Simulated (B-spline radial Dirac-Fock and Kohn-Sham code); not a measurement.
# Dipole and non-dipole photoemission parameters of Bh 4p3/2

System: the free bohrium atom, [Rn] 5f14 6d5 7s2 (predicted ground configuration); threshold 1720.8 eV (orbital energy of the model). Model: Dirac-Hartree-Slater photoionisation with a Latter tail; cross sections with all multipoles, angular parameters from the dipole term and its interference with E2. Program: a radial B-spline solver.

For linearly polarised light dσ/dΩ = σ/(4π) [1 + β P₂(cos θ) + (δ + γ cos²θ) sin θ cos φ], with θ from the polarisation vector and φ the angle between the beam and the projection of the electron momentum on the plane normal to the polarisation.

```csv
hν (eV),σ (kb),β,γ,δ
2000,90.4,0.120,0.049,0.197
2540,65.9,0.710,0.425,0.078
4200,30.4,1.265,0.263,-0.002
4450,27.5,1.305,0.222,-0.004
5630,?,?,?,?
5850,17.0,1.463,0.044,-0.003
6000,16.3,1.475,0.031,-0.002
6190,15.4,1.489,0.015,-0.001
8810,7.72,1.623,-0.051,0.016
9251.7,6.98,1.637,-0.042,0.019
10000,5.94,1.659,-0.018,0.024
10400,5.47,1.669,-0.001,0.027
12000,4.04,1.702,0.086,0.035
15000,2.48,1.742,0.309,0.049
```

Task: Give the values at 5630 eV.

Result: σ = 18.2 kb, β = 1.444, γ = 0.065, δ = -0.004.

Values without a named source are computed, but for edge energies of neutral atoms, which are taken from tables.
